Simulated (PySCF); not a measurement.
Magnetic shielding above rings: a mixed set.

Definitions: NICS(0) = −σiso at the ring centroid; NICS(1) = −σiso and NICS(1)zz = −σzz at ±1 Å along the ring normal z. Level: GIAO PBE0/pcSseg-1 (PySCF, non-relativistic, gas phase) on the GFN2-xTB geometries, one conformer each. Atom numbers follow the mapped SMILES.

Problem. Order these rings by mean NICS(1)zz, lowest (most negative) first (ppm).
A. ring C4–C5–N6–S7–N8 in `[CH3:1][O:2][CH2:3][c:4]1[cH:5][n:6][s:7][n:8]1`
B. ring C3–S4–N5–N6–C7 in `[CH3:1][O:2][c:3]1[s:4][n:5][n:6][c:7]1[CH3:8]`
C. ring C3–C4–P5–C6 in `[CH2:1]=[CH:2][CH:3]1[CH2:4][PH:5][CH2:6]1`
D. ring P2–C3–C4–S5–C6–C7 in `[SiH3:1][P:2]1[CH2:3][CH2:4][S:5][CH2:6][CH2:7]1`
E. ring C6–C7–C8–C9–C10–C11 in `[CH3:1][C:2]([F:3])([F:4])[CH2:5][c:6]1[cH:7][cH:8][cH:9][cH:10][cH:11]1`
F. ring P4–C5–C6 in `[CH2:1]1[CH2:2][CH:3]1[P:4]1[CH2:5][CH2:6]1`

Solution. A (-33.8), E (-28.9), B (-26.6), F (-23.6), D (5.2), C (7.1).

```tsv
SMILES	ring	NICS(0)	NICS(1)	NICS(1)zz	HOMA	rms pucker (Å)	ring atoms with four or more neighbours
COCc1cnsn1	5-membered ring with 2 N and S; formal bonds all aromatic	-14.2	-13.2	-33.8	–	0.00	0
CC(F)(F)Cc1ccccc1	6-membered carbocycle; formal bonds all aromatic	-8.5	-11.2	-28.9	1.00	0.00	0
COc1snnc1C	5-membered ring with 2 N and S; formal bonds all aromatic	-10.5	-11.7	-26.6	–	0.00	0
C1CC1P1CC1	3-membered ring with P; formal bonds all single	-37.8	-9.4	-23.6	–	0.00	2
[SiH3]P1CCSCC1	6-membered ring with P and S; formal bonds all single	-3.0	-2.1	5.2	–	0.32	4
C=CC1CPC1	4-membered ring with P; formal bonds all single	0.9	-0.7	7.1	–	0.14	3
```

NICS(0) gives another order. The isotropic NICS(1) gives another order. HOMA uses Krygowski's 1993 parameters; it is left out where a ring has a four-coordinate atom, a triple bond, no multiple bond or a kind of bond without parameters. NICS(1) and NICS(1)zz are means over the two faces.

Timing: 6 timed runs behind this (PBE0/pcSseg-1 NMR shielding; inputs of 14 to 21 atoms) needed 15 to 89 s of wall time each (median 45 s), on one thread of Arm Neoverse V1 or Intel Xeon at 2.5 GHz (where recorded). Some hosts were shared with other jobs, which can slow a run.
